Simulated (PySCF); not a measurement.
Nd(amd)3 at several levels of theory

Computed with PySCF 2.14.0 (density fitting, no spin-orbit coupling) at the geometry relaxed with r2SCAN:

```xyz
19
Nd(amd)3 (singlet in the valence; each metal's 4f electrons, 3 of them, lie in its core potential, out of spins and levels)
Nd    0.0000    0.0000    0.0000
N     2.1994   -0.1519    1.1292
N     2.1994    0.1519   -1.1292
C     2.8772    0.0000    0.0000
H     3.9894    0.0000    0.0000
H     2.7809   -0.2536    1.9544
H     2.7809    0.2536   -1.9544
N    -0.9682    1.9807    1.1292
N    -1.2313    1.8288   -1.1292
C    -1.4386    2.4917    0.0000
H    -1.9947    3.4549    0.0000
H    -1.1709    2.5351    1.9544
H    -1.6101    2.2816   -1.9544
N    -1.2313   -1.8288    1.1292
N    -0.9681   -1.9807   -1.1292
C    -1.4386   -2.4917    0.0000
H    -1.9947   -3.4550    0.0000
H    -1.6101   -2.2816    1.9544
H    -1.1708   -2.5352   -1.9544
```

```csv
level,basis,state,HOMO (eV),gap (eV),charge on Nd1 (e),population of f-type functions on Nd1 (polarisation alone where 4f lies in the core),dipole about the centre of mass (D),largest force component (eV/Å)
r2SCAN,"Nd lcecp-1-SVP with ECP49, N def2-SVP, C def2-SVP, H def2-SVP",singlet,-4.91,4.50,1.06,0.06,0.00,0.04
wB97X,the same,singlet,-8.15,10.57,1.05,0.07,0.00,0.25
CAM-B3LYP,the same,singlet,-7.12,8.48,1.00,0.07,0.00,0.29
revPBE,the same,singlet,-4.60,4.11,0.92,0.07,0.00,0.37
```

In the lcecp rows the 4f levels are missing from HOMO and gap, and the state counts the valence alone.

Charges are Mulliken's, which hang on the basis. The relaxation used the grid (50, 194), these runs (75, 302) or, all-electron (x2c bases, spin-free X2C Hamiltonian), (99, 590).

What does BP86 with Nd lcecp-1-SVP with ECP49, N def2-SVP, C def2-SVP, H def2-SVP give here?

state singlet, HOMO (eV) -4.74, gap (eV) 4.06, charge on Nd1 (e) 0.86, population of f-type functions on Nd1 (polarisation alone where 4f lies in the core) 0.07, dipole about the centre of mass (D) 0.00, largest force component (eV/Å) 0.40. Time: 44 s on 4 threads of Arm Neoverse V2, with other jobs on the host, from an already converged density.

In the first row's basis the gap widens with exact exchange: 4.1 to 4.5 eV for BP86, revPBE, r2SCAN (none); 8.5 to 10.6 eV for CAM-B3LYP, wB97X (rising or full at long range).

No frequency check is given that shows the relaxed geometry to be a minimum. An lcecp potential fixes the number of 4f electrons, so in runs with it no electron can move into or out of that shell.
